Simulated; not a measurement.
`[BH2][GaH][F]` + `[NH2][AlH][Cl]` → `B[NH][AlH][Cl]` + `[F][GaH2]` at 400 K and 1 bar (cleavage of the B–Ga bond).

Isolated molecules relaxed with PBE0-D4/def2-TZVP; ΔE leaves out vibrations. CCSD(T)/CBS adds triple-zeta CCSD(T) − MP2 to the extrapolated MP2 energy (def2 sets, frozen cores). For Ga outer-core shells are correlated without core-valence functions, which leaves a few kJ/mol of doubt a bond. Scalar relativity is left out up to krypton. One conformer a species, not always the lowest. Close contacts that the SMILES don't draw, and that count in the energies: H···Al 1.99 Å in `B[NH][AlH][Cl]`.

```tsv
species	CCSD(T)/CBS energy (Eh)	H − E (kJ/mol)	S (J/(mol·K))
`[BH2][GaH][F]`	-2050.32373	98.3	325.7
`[NH2][AlH][Cl]`	-758.40905	113.0	317.2
`B[NH][AlH][Cl]`	-783.82691	150.1	344.2
`[F][GaH2]`	-2024.95631	56.3	268.5
```

H − E and S are ideal-gas, rigid-rotor, harmonic terms from PBE0-D4/def2-TZVP, for one conformer and one mirror image of each species. 1 Eh = 2625.50 kJ/mol, R = 8.31446 J/(mol·K).

Question: By hand: ΔE, ΔH, ΔS and ΔG.

Answer: ΔE = (-783.82691) + (-2024.95631) − (-2050.32373) − (-758.40905) = -0.05044 Eh = -132.4 kJ/mol. Δ(H − E) = 150.1 + 56.3 − 98.3 − 113.0 = -4.9, so ΔH = -137.3 kJ/mol. ΔS = 344.2 + 268.5 − 325.7 − 317.2 = -30.2 J/(mol·K). ΔG = -137.3 − 400 × (-30.2)/1000 = -125.2 kJ/mol.

Question: By hand: the equilibrium constant, and the temperature at which ΔG would vanish if ΔH and ΔS stayed fixed.

Answer: log₁₀ K = −ΔG/(RT ln 10) = 16.3. ΔG = 0 at ΔH/ΔS = 4546 K, far beyond where these terms or the molecules hold.

ΔH outweighs TΔS. A doubt of 5 kJ/mol in ΔE shifts log₁₀ K by 0.7 here. Other conformers and mirror images would add mixing entropy, several J/(mol·K) or more a flexible species. These are equilibria of isolated gas molecules and say nothing of rates. Largest T1 diagnostic: 0.014 (customary marks: 0.02 for closed shells, 0.045 for open ones).

Wall times of runs on species here (4 to 8 atoms): PBE0-D4/def2-TZVP relaxation (4 runs), 9.5 to 74 s each; PBE0-D4/def2-TZVP vibrational analysis (4 runs), 23 to 60 s each. They ran on 2 threads of Arm Neoverse V2 or Intel Xeon 6975P-C (where recorded). Some hosts were shared, so the times are rough. The program was a development build.
